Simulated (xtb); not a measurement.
xtb input (GFN1-xTB):

```bash
xtb mol.xyz --gfn 1 --sp --chrg 0 --uhf 1
```
mol.xyz:
```
22

C      1.61066222    -0.92367776    -0.86699174
C      0.88579345    -0.35238110     0.30141020
C      1.67818946     0.82283419     0.88635940
C     -0.61833399    -0.00421346    -0.01656568
C     -1.32792665    -1.27122290    -0.51168381
C     -0.71988888     1.08085344    -1.09382992
C     -1.32360119     0.47384945     1.25860631
H      2.27314429    -0.30875635    -1.46177025
H      1.45893178    -1.94591429    -1.18265953
H      0.82736251    -1.13232014     1.07257817
H      1.21390279     1.22655701     1.78516434
H      1.77669033     1.63338970     0.16177626
H      2.68502735     0.49702940     1.15118244
H     -2.39077464    -1.07550239    -0.66858761
H     -0.91065735    -1.62140147    -1.45613619
H     -1.24169781    -2.08045248     0.21794512
H     -0.22043768     0.77007707    -2.01315217
H     -1.76704984     1.28077902    -1.33153829
H     -0.27325057     2.02036838    -0.76533581
H     -2.39200477     0.60258586     1.07168016
H     -0.93628719     1.43077353     1.60831560
H     -1.21226599    -0.25346415     2.06670908
```

Output:

```
           -------------------------------------------------
          |                Calculation Setup                |
           -------------------------------------------------

           -------------------------------------------------
          |                 G F N 1 - x T B                 |
           -------------------------------------------------

        Reference                      10.1021/acs.jctc.7b00118
      * Hamiltonian:
        H0-scaling (s, p, d)           1.850000    2.250000    2.000000
        zeta-weighting                 0.000000
      * Dispersion:
        s8                             2.400000
        a1                             0.630000
        a2                             5.000000
        s9                             0.000000
      * Repulsion:
        kExp                           1.500000
        rExp                           1.000000
      * Coulomb:
        alpha                          2.000000
        third order                    atomic
        anisotropic                    false
      * Halogen bond correction:
        rad-scale                      1.300000
        damping                        0.440000

          ...................................................
          :                      SETUP                      :
          :.................................................:
          :  # basis functions                  58          :
          :  # atomic orbitals                  58          :
          :  # shells                           44          :
          :  # electrons                        43          :
          :  # halogen bonds                     0          :
          :  max. iterations                   250          :
          :  Hamiltonian                  GFN1-xTB          :
          :  restarted?                      false          :
          :  GBSA solvation                  false          :
          :  PC potential                    false          :
          :  electronic temp.          300.0000000     K    :
          :  accuracy                    1.0000000          :
          :  -> integral cutoff          0.2500000E+02      :
          :  -> integral neglect         0.1000000E-07      :
          :  -> SCF convergence          0.1000000E-05 Eh   :
          :  -> wf. convergence          0.2000000E-04 e    :
          :  Broyden damping             0.4000000          :
          :  net charge                          0          :
          :  unpaired electrons                  1          :
          ...................................................

 iter      E             dE          RMSdq      gap      omega  full diag
   1    -23.1059618 -0.231060E+02  0.787E+00    5.03       0.0  T
   2    -23.1442634 -0.383016E-01  0.480E+00    5.47       1.0  T
   3    -23.1449133 -0.649892E-03  0.542E-01    5.89       1.0  T
   4    -23.1463693 -0.145608E-02  0.143E-01    5.76       1.0  T
   5    -23.1464886 -0.119227E-03  0.384E-03    5.71       5.6  T
   6    -23.1464887 -0.176518E-06  0.853E-04    5.71      25.0  T
   7    -23.1464888 -0.704908E-08  0.159E-04    5.71     134.4  T
   8    -23.1464888 -0.144087E-09  0.452E-05    5.71     472.1  T

   *** convergence criteria satisfied after 8 iterations ***

         #    Occupation            Energy/Eh            Energy/eV
      -------------------------------------------------------------
         1        2.0000           -0.6644533             -18.0807
       ...           ...                  ...                  ...
        16        2.0000           -0.4971760             -13.5288
        17        2.0000           -0.4873768             -13.2622
        18        2.0000           -0.4817996             -13.1104
        19        2.0000           -0.4665102             -12.6944
        20        2.0000           -0.4632504             -12.6057
        21        2.0000           -0.4614207             -12.5559
        22        1.0000           -0.3429193              -9.3313 (HOMO)
        23                         -0.1331289              -3.6226 (LUMO)
        24                         -0.1268985              -3.4531
        25                         -0.1221587              -3.3241
        26                         -0.1135962              -3.0911
        27                         -0.0991207              -2.6972
       ...                                ...                  ...
        58                          0.5074710              13.8090
      -------------------------------------------------------------
                  HL-Gap            0.2097904 Eh            5.7087 eV
             Fermi-level           -0.3200970 Eh           -8.7103 eV

 SCC (total)                   0 d,  0 h,  0 min,  0.020 sec
 SCC setup                      ...        0 min,  0.000 sec (  0.674%)
 Dispersion                     ...        0 min,  0.000 sec (  0.393%)
 classical contributions        ...        0 min,  0.000 sec (  0.168%)
 integral evaluation            ...        0 min,  0.005 sec ( 26.522%)
 iterations                     ...        0 min,  0.004 sec ( 17.923%)
 molecular gradient             ...        0 min,  0.011 sec ( 53.297%)
 printout                       ...        0 min,  0.000 sec (  0.952%)

         :::::::::::::::::::::::::::::::::::::::::::::::::::::
         ::                     SUMMARY                     ::
         :::::::::::::::::::::::::::::::::::::::::::::::::::::
         :: total energy             -22.834521971505 Eh    ::
         :: gradient norm              0.013317583920 Eh/a0 ::
         :: HOMO-LUMO gap              5.708686871455 eV    ::
         ::.................................................::
         :: SCC energy               -23.146488755523 Eh    ::
         :: -> electrostatic           0.000861213119 Eh    ::
         :: repulsion energy           0.321821247359 Eh    ::
         :: dispersion energy         -0.009854463341 Eh    ::
         :: halogen bond corr.         0.000000000000 Eh    ::
         :: add. restraining           0.000000000000 Eh    ::
         :: total charge              -0.000000000000 e     ::
         :::::::::::::::::::::::::::::::::::::::::::::::::::::

           -------------------------------------------------
          |                Property Printout                |
           -------------------------------------------------

    * Orbital Energies and Occupations

         #    Occupation            Energy/Eh            Energy/eV
      -------------------------------------------------------------
         1        2.0000           -0.6644533             -18.0807
       ...           ...                  ...                  ...
        10        2.0000           -0.5408083             -14.7161
        11        2.0000           -0.5379078             -14.6372
        12        2.0000           -0.5223023             -14.2126
        13        2.0000           -0.5118848             -13.9291
        14        2.0000           -0.5055235             -13.7560
        15        2.0000           -0.5036931             -13.7062
        16        2.0000           -0.4971760             -13.5288
        17        2.0000           -0.4873768             -13.2622
        18        2.0000           -0.4817996             -13.1104
        19        2.0000           -0.4665102             -12.6944
        20        2.0000           -0.4632504             -12.6057
        21        2.0000           -0.4614207             -12.5559
        22        1.0000           -0.3429193              -9.3313 (HOMO)
        23                         -0.1331289              -3.6226 (LUMO)
        24                         -0.1268985              -3.4531
        25                         -0.1221587              -3.3241
        26                         -0.1135962              -3.0911
        27                         -0.0991207              -2.6972
        28                         -0.0917929              -2.4978
        29                         -0.0797744              -2.1708
        30                         -0.0734687              -1.9992
        31                         -0.0631362              -1.7180
        32                         -0.0505816              -1.3764
        33                         -0.0437390              -1.1902
       ...                                ...                  ...
        58                          0.5074710              13.8090
      -------------------------------------------------------------
                  HL-Gap            0.2097904 Eh            5.7087 eV
             Fermi-level           -0.3200970 Eh           -8.7103 eV

  Mulliken/CM5 charges         n(s)   n(p)   n(d)
     1C    -0.11390 -0.21945   1.072  3.042  0.000
     2C     0.00071 -0.06577   1.057  2.942  0.000
     3C    -0.09026 -0.23985   1.011  3.079  0.000
     4C     0.03894  0.00438   1.091  2.870  0.000
     5C    -0.09638 -0.24417   1.016  3.080  0.000
     6C    -0.09641 -0.24378   1.014  3.083  0.000
     7C    -0.09837 -0.24660   1.016  3.082  0.000
     8H     0.03080  0.08371   0.969  0.000  0.000
     9H     0.03106  0.08372   0.969  0.000  0.000
    10H     0.02864  0.08850   0.971  0.000  0.000
    11H     0.02888  0.08168   0.971  0.000  0.000
    12H     0.02950  0.08236   0.970  0.000  0.000
    13H     0.03094  0.08305   0.969  0.000  0.000
    14H     0.03006  0.08272   0.970  0.000  0.000
    15H     0.03132  0.08482   0.969  0.000  0.000
    16H     0.02958  0.08217   0.970  0.000  0.000
    17H     0.03070  0.08406   0.969  0.000  0.000
    18H     0.02999  0.08263   0.970  0.000  0.000
    19H     0.03042  0.08357   0.970  0.000  0.000
    20H     0.03225  0.08492   0.968  0.000  0.000
    21H     0.03142  0.08464   0.969  0.000  0.000
    22H     0.03013  0.08268   0.970  0.000  0.000

Wiberg/Mayer (AO) data.
largest (>0.10) Wiberg bond orders for each atom

 ---------------------------------------------------------------------------
     #   Z sym  total        # sym  WBO       # sym  WBO       # sym  WBO
 ---------------------------------------------------------------------------
     1   6 C    3.215 --     2 C    1.093     8 H    0.987     9 H    0.985
     2   6 C    3.993 --     1 C    1.093     3 C    1.002    10 H    0.953
                             4 C    0.914
     3   6 C    3.996 --     2 C    1.002    13 H    0.986    12 H    0.985
                            11 H    0.983
     4   6 C    3.982 --     6 C    1.003     7 C    1.002     5 C    1.002
                             2 C    0.914
     5   6 C    3.996 --     4 C    1.002    16 H    0.985    14 H    0.984
                            15 H    0.983
     6   6 C    3.996 --     4 C    1.003    18 H    0.985    17 H    0.984
                            19 H    0.983
     7   6 C    3.996 --     4 C    1.002    22 H    0.985    21 H    0.982
                            20 H    0.982
     8   1 H    1.003 --     1 C    0.987
     9   1 H    1.006 --     1 C    0.985
    10   1 H    1.011 --     2 C    0.953
    11   1 H    1.006 --     3 C    0.983
    12   1 H    1.005 --     3 C    0.985
    13   1 H    1.008 --     3 C    0.986
    14   1 H    1.004 --     5 C    0.984
    15   1 H    1.010 --     5 C    0.983
    16   1 H    1.003 --     5 C    0.985
    17   1 H    1.009 --     6 C    0.984
    18   1 H    1.004 --     6 C    0.985
    19   1 H    1.005 --     6 C    0.983
    20   1 H    1.004 --     7 C    0.982
    21   1 H    1.006 --     7 C    0.982
    22   1 H    1.003 --     7 C    0.985
 ---------------------------------------------------------------------------

Topologies differ in total number of bonds
Writing topology from bond orders to xtbtopo.mol

 dipole moment from electron density (au)
     X       Y       Z
  -0.1674   0.0590   0.1312  total (Debye):    0.561

           -------------------------------------------------
Note: The following floating-point exceptions are signalling: IEEE_DENORMAL
normal termination of xtb
          | TOTAL ENERGY              -22.834521971505 Eh   |
          | GRADIENT NORM               0.013317583920 Eh/α |
          | HOMO-LUMO GAP               5.708686871455 eV   |
           -------------------------------------------------

------------------------------------------------------------------------
------------------------------------------------------------------------
 total:
 SCF:
```
